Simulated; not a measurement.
trans-NiI2(py)2 (C₁₀H₁₀I₂N₂Ni). The state is a singlet with charge 0. Geometry PBE-D4/def2-SVP.

```xyz
25

C     1.617   -1.827    1.401
C     2.772   -2.550    1.709
C     3.938   -2.324    0.964
C     3.896   -1.385   -0.076
C     2.698   -0.720   -0.345
C    -2.652    0.846    0.439
C    -3.849    1.517    0.175
C    -3.942    2.327   -0.966
C    -2.827    2.424   -1.809
C    -1.671    1.705   -1.497
I    -0.312   -1.437   -2.074
I     0.354    1.410    2.085
N     1.580   -0.933    0.387
N    -1.583    0.934   -0.387
Ni    0.000   -0.001    0.000
H     0.688   -1.947    1.976
H     2.749   -3.276    2.534
H     4.866   -2.871    1.191
H     4.782   -1.168   -0.690
H     2.608    0.001   -1.169
H    -2.521    0.229    1.338
H    -4.692    1.405    0.871
H    -4.869    2.874   -1.193
H    -2.846    3.044   -2.717
H    -0.786    1.722   -2.147
```

In the def2 sets I takes a core potential; there is no spin–orbit coupling. Single mean-field runs in def2-TZVP are fitted with def2-universal-jkfit. The restricted singlet is unstable towards broken spin symmetry in Hartree–Fock (as tested in another run); at PBE-D4/def2-SVP, PBE-D4/def2-TZVP, r2SCAN-D4/def2-TZVP, B97M-V/def2-TZVP and others this wasn't settled.

(1) Estimate the orbital energies around the gap (eV) with PBE-D4/def2-SVP, PBE-D4/def2-TZVP, r2SCAN-D4/def2-TZVP, B97M-V/def2-TZVP, PBE0-D4/def2-TZVP.

## Answers

(1) 
```
orbital  PBE-D4/def2-SVP  PBE-D4/def2-TZVP  r2SCAN-D4/def2-TZVP  B97M-V/def2-TZVP  PBE0-D4/def2-TZVP
HOMO−13            -8.07             -8.12                -8.44             -8.57              -9.62
HOMO−12            -8.07             -8.11                -8.37             -8.32              -9.27
HOMO−11            -7.35             -7.53                -7.71             -7.57              -8.53
HOMO−10            -7.22             -7.25                -7.46             -7.41              -8.31
 HOMO−9            -7.18             -7.22                -7.43             -7.39              -8.27
 HOMO−8            -5.89             -6.00                -6.37             -6.69              -8.21
 HOMO−7            -5.70             -5.98                -6.25             -6.27              -7.87
 HOMO−6            -5.69             -5.97                -6.22             -6.12              -7.75
 HOMO−5            -5.39             -5.55                -5.81             -5.91              -6.96
 HOMO−4            -5.15             -5.34                -5.65             -5.76              -6.83
 HOMO−3            -4.94             -5.29                -5.57             -5.56              -6.55
 HOMO−2            -4.77             -4.98                -5.25             -5.29              -6.33
 HOMO−1            -4.39             -4.78                -5.00             -5.05              -6.09
   HOMO            -4.13             -4.52                -4.77             -4.85              -6.03
   LUMO            -2.99             -3.21                -3.13             -2.93              -1.98
 LUMO+1            -2.55             -2.65                -2.54             -2.47              -1.80
 LUMO+2            -2.39             -2.50                -2.41             -2.37              -1.70
 LUMO+3            -1.93             -2.02                -1.86             -1.78              -1.11
 LUMO+4            -1.88             -1.98                -1.82             -1.74              -1.08
 LUMO+5             0.19             -0.08                 0.44              0.00               0.67
```

Wall time of the runs with 25 atoms in the input: PBE-D4/def2-SVP single point, 3.5 s; r2SCAN-D4/def2-TZVP single point, 4.9 s; PBE-D4/def2-TZVP single point, 5.5 s; PBE0-D4/def2-TZVP single point, 5.5 s; B97M-V/def2-TZVP single point, 8 s. They ran on one NVIDIA H100 GPU, with 2 threads of AMD EPYC 7R13. Launch command: `dft run in.yaml --threads 2 --pin off --events-out ev --progress --plain --max-ram 22528MiB --backend cuda --devices 0, --max-vram 18GiB`. This isn't a like-for-like benchmark. The hosts and some GPUs were shared, and the program was a development build.
